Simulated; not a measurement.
`COB[SiH2][SiH3]` + `OC(F)[SiH3]` → `FC([SiH3])O[SiH3]` + `COB[SiH3]`  (cleavage of the Si–Si bond)

Gas-phase electronic energies from the program, PBE0-D4/def2-TZVP geometries. CCSD(T)/CBS is the MP2 limit (def2-TZVPP, def2-QZVPP) plus CCSD(T) − MP2 in def2-TZVPP, frozen cores. One conformer a species, not always the lowest.

`COB[SiH2][SiH3]`:

Cartesian coordinates in Å:
```
C 1.991 -2.043 0.380
O 0.714 -1.430 0.407
B 0.539 -0.144 0.741
Si -1.327 0.631 0.664
Si -1.571 1.778 -1.365
H 2.180 -2.412 -0.630
H 1.988 -2.889 1.069
H 2.773 -1.334 0.667
H 1.501 0.525 1.031
H -2.396 -0.404 0.748
H -1.543 1.620 1.760
H -0.556 2.863 -1.471
H -2.922 2.389 -1.491
H -1.370 0.848 -2.511
```

`OC(F)[SiH3]`:

Z-matrix (Å, degrees):
```
C
F 1 1.398
Si 1 1.913 2 108.7
O 1 1.377 2 110.0 3 -119.2
H 1 1.099 2 104.9 3 120.5
H 3 1.484 1 108.2 2 56.3
H 3 1.485 1 108.8 2 175.4
H 3 1.482 1 108.9 2 -64.0
H 4 0.963 1 109.6 2 -70.3
```

`FC([SiH3])O[SiH3]`:

Z-matrix (Å, degrees):
```
C
Si 1 1.913
O 1 1.380 2 109.3
F 1 1.395 2 109.0 3 -119.6
H 1 1.100 2 113.1 3 123.8
H 2 1.485 1 108.3 3 -62.7
H 2 1.485 1 108.9 3 178.0
H 2 1.482 1 108.5 3 57.5
Si 3 1.663 1 123.6 2 178.3
H 9 1.480 3 105.6 1 -159.0
H 9 1.488 3 108.8 1 -39.8
H 9 1.482 3 111.6 1 81.3
```

`COB[SiH3]`:

```xyz
11

C    -0.877    1.597   -1.105
O     0.080    0.740   -0.508
B    -0.267   -0.330    0.221
Si    1.188   -1.484    1.031
H    -0.712    1.606   -2.184
H    -0.731    2.607   -0.718
H    -1.894    1.261   -0.890
H    -1.440   -0.575    0.376
H     1.046   -1.510    2.516
H     1.043   -2.892    0.559
H     2.564   -1.020    0.702
```

| species | CCSD(T)/def2-TZVPP energy (Eh) |
| --- | --- |
| `COB[SiH2][SiH3]` | -721.47798 |
| `OC(F)[SiH3]` | -504.94628 |
| `FC([SiH3])O[SiH3]` | -795.23199 |
| `COB[SiH3]` | -431.22057 |

(1) Work out ΔE.

Largest T1 diagnostic among the species: 0.015.

Results:

(1) ΔE = (-795.23199) + (-431.22057) − (-721.47798) − (-504.94628) = -0.02830 Eh = -17.8 kcal/mol. CCSD(T)/CBS gives -17.6 kcal/mol.

In def2-TZVPP, CCSD(T) changes the Hartree–Fock value by +5.5 kcal/mol (the triples alone add +0.7 kcal/mol) and MP2 changes it by +3.9 kcal/mol. From PBE to PBE0 (25 % exact exchange), in def2-TZVPP and without D4, ΔE moves by −1.5 kcal/mol.

Wall-clock times of runs on species here (9 to 14 atoms): PBE0-D4/def2-TZVPP single point (4 runs), 2.6 to 4.1 s each on 2 to 4 threads; MP2/def2-QZVPP single point (4 runs), 19 to 33 s each on 2 to 4 threads; PBE0-D4/def2-TZVP relaxation (4 runs), 17 to 47 s each on 2 to 4 threads; PBE0-D4/def2-TZVP vibrational analysis (2 runs), 2 to 2.2 min each on 2 threads; CCSD(T)/def2-TZVPP single point (4 runs), 1.7 to 16 min each on 2 to 4 threads. They ran on various Arm Neoverse and Intel Xeon processors. The hosts were shared with other jobs. The program was a development build.
